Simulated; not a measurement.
The seaborgium ion Sg6+, 100 electrons, occupied as [Rn] 5f14.

All-electron calculation, Dirac Kohn-Sham, PBE, spin-unpolarised, spherical densities, finite nucleus; Fermi nuclear charge, rms radius 5.97 fm (estimated from 0.836 A^(1/3) + 0.57 fm). Program: a radial shooting solver on a logarithmic mesh with Libxc functionals.

Energy parts (hartree):
part                        energy
total                  -40738.6059
kinetic                 54949.9477
electron-nucleus      -109608.6404
Hartree                 14546.7630
exchange-correlation     -626.6761

Orbitals (lengths in bohr, moments of r in powers of bohr; <r^-3> diverges for s and p1/2; r(max) is where P^2 peaks; r(90%) holds 90 % of the orbital's charge):
orbital  occ.  eigenvalue (hartree)       <r^4>  r(90%)  <r^-3>    r(max)
1s1/2       2             -6070.481   8.828e-08  0.0205       -  0.006081
2s1/2       2             -1203.224  0.00001101  0.0718       -   0.03845
2p1/2       2             -1169.018   5.923e-06  0.0611       -   0.02596
2p3/2       4             -876.0980  0.00001509  0.0775   59900   0.03692
3s1/2       2             -318.9055   0.0003930   0.175       -    0.1098
3p1/2       2             -302.5374   0.0003217   0.167       -    0.1004
3p3/2       4             -232.6151   0.0006321   0.197   15850    0.1218
3d3/2       4             -206.9571   0.0003852   0.175    2860   0.09254
3d5/2       6             -194.2097   0.0004605   0.183    1995   0.09793
4s1/2       2             -89.78535    0.007492   0.362       -    0.2432
4p1/2       2             -81.95198    0.007321   0.361       -    0.2377
4p3/2       4             -62.48287     0.01318   0.418    4517    0.2774
4d3/2       4             -50.21862     0.01279   0.417   788.6    0.2635
4d5/2       6             -46.89971     0.01482   0.432   532.0    0.2741
4f5/2       6             -30.75290     0.01284   0.418   141.7    0.2262
4f7/2       8             -29.80056     0.01376   0.426   129.7    0.2307
5s1/2       2             -23.67397      0.1150   0.714       -    0.4889
5p1/2       2             -20.29974      0.1288   0.735       -    0.4958
5p3/2       4             -14.99422      0.2342   0.854    1222    0.5726
5d3/2       4             -10.06952      0.3341   0.936   187.7    0.5984
5d5/2       6              -9.29838      0.3939   0.975   123.8    0.6213
6s1/2       2              -5.82514       2.313    1.51       -    0.9991
6p1/2       2              -4.71284       3.230    1.65       -     1.062
6p3/2       4              -3.72712       6.320    1.95   217.5     1.256
5f5/2       6              -3.68727       1.217    1.29   21.46    0.6970
5f7/2       8              -3.54903       1.351    1.33   19.18    0.7114

The highest occupied level is 5f7/2 at -96.574 eV. The density falls to 0.001 e/bohr^3 at r = 2.80 bohr.

Time and hardware: the run behind this took 0.18 s of wall time on one thread (processor not recorded).
